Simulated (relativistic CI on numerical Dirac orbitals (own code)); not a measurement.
# Cm⁶⁶⁺: sensitivity of the levels to the model

Base calculation: Dirac-Coulomb-Breit CI, orbitals from a KLI potential per configuration, model QED (radiative potential, 1s self-energy scaled to tabulated hydrogen-like ionisation energies), unscaled Slater integrals.

CI space (outside the closed core [Ar]): 3d¹⁰4s², 3d¹⁰4s4p, 3d¹⁰4p², 3d¹⁰4s4d, 3d¹⁰4s4f, 3d¹⁰4d², 3d¹⁰4p4d, 3d¹⁰4f², 3d¹⁰4p4f, 3d¹⁰4d4f, 3d¹⁰4s5s, 3d¹⁰4s5p, 3d¹⁰4s5d, 3d¹⁰4s5f, 3d¹⁰4s5g, 3d¹⁰4s6s, 3d¹⁰4s6p, 3d¹⁰4s6d, 3d¹⁰4s6f, 3d⁹4s²4p, 3d¹⁰4s7s, 3d⁹4s²4d, 3d⁹4s²4f, 3d⁹4s²5s, 3d⁹4s²5p, 3d⁹4s²5d. Double excitations out of closed p, d and f shells are left out; levels of such configurations are missing from the list, as are those of other unlisted configurations, and high levels can miss mixing partners. These lack a partner that the ground configuration has and come out too high: 3d⁹4s²4p, 3d⁹4s²4d, 3d⁹4s²4f, 3d⁹4s²5s, 3d⁹4s²5p.

Variants: (1) non-relativistic limit. Shifts of the energy above 3d¹⁰4s² ¹S0, in eV, for the lowest level and the first level of each name with at least 55 % of one term (blank where a level changes its place among those of its configuration and J or its character, or is not in the variant):

```csv
Level,Base,Δ(1)
3d¹⁰4s² ¹S0,0.00,0.00
3d¹⁰4s4p ³P°0,141.74,-31.48
3d¹⁰4s4p ³P°1,153.53,-43.27
3d¹⁰4p² ³P0,322.28,-77.55
3d¹⁰4s4p ³P°2,545.81,-435.54
3d¹⁰4s4p ¹P°1,570.34,-427.77
3d¹⁰4p² ³P1,716.00,-471.26
3d¹⁰4p² ¹D2,717.80,
3d¹⁰4s4d ³D1,784.80,-453.03
3d¹⁰4s4d ³D2,792.41,-460.65
3d¹⁰4s4d ³D3,865.57,-533.80
3d¹⁰4s4d ¹D2,878.02,-526.15
3d¹⁰4p4d ³F°2,933.72,-487.58
3d¹⁰4s4f ³F°2,1111.01,-533.96
```

At this charge energies of transitions that change n are usually good to better than 1 %, and those within a shell (Δn = 0) to a few per cent.

Ionisation energy from the two ground configurations alone: base 5112.85 eV. The NIST ASD value (theoretical) is 5110 eV.

LS names give the leading component of a level, which can be under half, so a name can repeat, a term be missing and a line seem to break the LS rules.

Timing: of two timed runs behind this, the shorter took 0.65 s of wall time and the longer 1.8 s, on one thread of Arm Neoverse V2. The hosts were shared with other jobs.
